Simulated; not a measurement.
Reactions of BClFH3OSi (`B[Si](O)(F)Cl`).

Computed with an electronic-structure code on PBE0-D4/def2-TZVP structures; ΔE is electronic, products minus reactants. CCSD(T)/CBS adds triple-zeta CCSD(T) − MP2 to the extrapolated MP2 energy (def2 sets, frozen cores). This one scheme is used for every species. Elements past krypton have def2 core potentials. For Ge, Sn outer-core shells are correlated without core-valence functions, which leaves a few kJ/mol of doubt a bond. Scalar relativity is left out up to krypton. One conformer a species, not always the lowest. Close contacts that the SMILES don't draw, and that count in the energies: Cl···B 2.10 Å in `[BH2][SnH2][CH2]Cl`.

```json
{"reaction": "`B[Si](O)(F)Cl` + `BCBO` → `B[Si](O)(O)F` + `BCBCl`", "CCSD/CBS(def2) (kcal/mol)": "8.3"}
{"reaction": "`B[Si](O)(F)Cl` + `SCO[SiH2]S` → `O[Si](F)(Cl)CS` + `BO[SiH2]S`", "CCSD/CBS(def2) (kcal/mol)": "-59.2"}
{"reaction": "`B[Si](O)(F)Cl` + `[SiH3][SnH2][CH2]Cl` → `O[Si](F)([SiH3])Cl` + `[BH2][SnH2][CH2]Cl`", "CCSD/CBS(def2) (kcal/mol)": "4.9"}
{"reaction": "`B[Si](O)(F)Cl` + `OC1CC1` → `BC1CC1` + `O[Si](O)(F)Cl`", "CCSD/CBS(def2) (kcal/mol)": "-59.1"}
{"reaction": "`B[Si](O)(F)Cl` + `[CH3][Al]([SiH3])[O][SiH3]` → `B[Si](O)(F)[SiH3]` + `[CH3][Al]([Cl])[O][SiH3]`", "CCSD/CBS(def2) (kcal/mol)": "-9.6"}
{"reaction": "`B[Si](O)(F)Cl` + `CNC(C)C` → `CN[Si](O)(F)Cl` + `BC(C)C`", "CCSD/CBS(def2) (kcal/mol)": "-34.5"}
{"reaction": "`B[Si](O)(F)Cl` + `O[Si](F)(Cl)O[SiH3]` → `B[Si](F)(Cl)O[SiH3]` + `O[Si](O)(F)Cl`", "CCSD/CBS(def2) (kcal/mol)": "0.0"}
{"reaction": "`B[Si](O)(F)Cl` + `BC(CF)N=C` → `C=N[Si](O)(F)Cl` + `BC(B)CF`", "CCSD/CBS(def2) (kcal/mol)": "-36.4"}
{"reaction": "`B[Si](O)(F)Cl` + `CN1[SiH2]C1F` → `C[Si](O)(F)Cl` + `BN1[SiH2]C1F`", "CCSD/CBS(def2) (kcal/mol)": "-56.6"}
{"reaction": "`B[Si](O)(F)Cl` + `[F][AlH][GeH3]` → `B[SiH](O)F` + `[F][Al]([Cl])[GeH3]`", "CCSD/CBS(def2) (kcal/mol)": "-12.7"}
```

Give the CCSD(T)/CBS values in the same order. (An estimate is asked.)

Computed: 8.5, -59.1, 2.8, -59.2, -9.4, -34.1, 0.0, -36.3, -56.8, -12.5 kcal/mol.

Largest T1 diagnostic: 0.014, for `BN1[SiH2]C1F`.

Wall times of runs on species here (7 to 16 atoms): PBE0-D4/def2-TZVP relaxation (30 runs), 7 s to 3.7 min each on 2 to 4 threads, plus one NVIDIA H100 GPU for 3 of the runs; PBE0-D4/def2-TZVP vibrational analysis (20 runs), 50 s to 5.3 min each on 2 to 4 threads, plus one NVIDIA H100 GPU for one of the runs. They ran on various AMD EPYC, Arm Neoverse and Intel Xeon processors (where recorded). Some hosts and some GPUs were shared, so the times are rough. The program was a development build.
